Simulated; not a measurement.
`BC1=C[SiH2]O1` + `CB[SiH2]S` → `BS[SiH2]BC` + `C1=C[SiH2]O1`  (ligand exchange at a B–C bond)

Calculated with an electronic-structure code (gas phase, PBE0-D4/def2-TZVP geometries, no zero-point term in ΔE). CCSD(T)/CBS adds triple-zeta CCSD(T) − MP2 to the extrapolated MP2 energy (def2 sets, frozen cores). One conformer a species, not always the lowest.

```tsv
species	CCSD(T)/CBS(def2) energy (Eh)
`BC1=C[SiH2]O1`	-468.11878
`CB[SiH2]S`	-753.91845
`BS[SiH2]BC`	-779.32568
`C1=C[SiH2]O1`	-442.73880
```

Q: Work out ΔE.

A: ΔE = (-779.32568) + (-442.73880) − (-468.11878) − (-753.91845) = -0.02725 Eh = -71.5 kJ/mol.

Largest T1 diagnostic among the species: 0.014.

In def2-TZVPP, CCSD(T) changes the Hartree–Fock value by −12.6 kJ/mol (the triples alone add −2.8 kJ/mol) and MP2 changes it by −17.1 kJ/mol.

Wall times of runs on species here: CCSD(T)/def2-TZVPP single point (4 runs), 53 s to 6 min each. They ran on 2 to 4 threads of various AMD EPYC and Arm Neoverse processors. Shared hosts; development build.
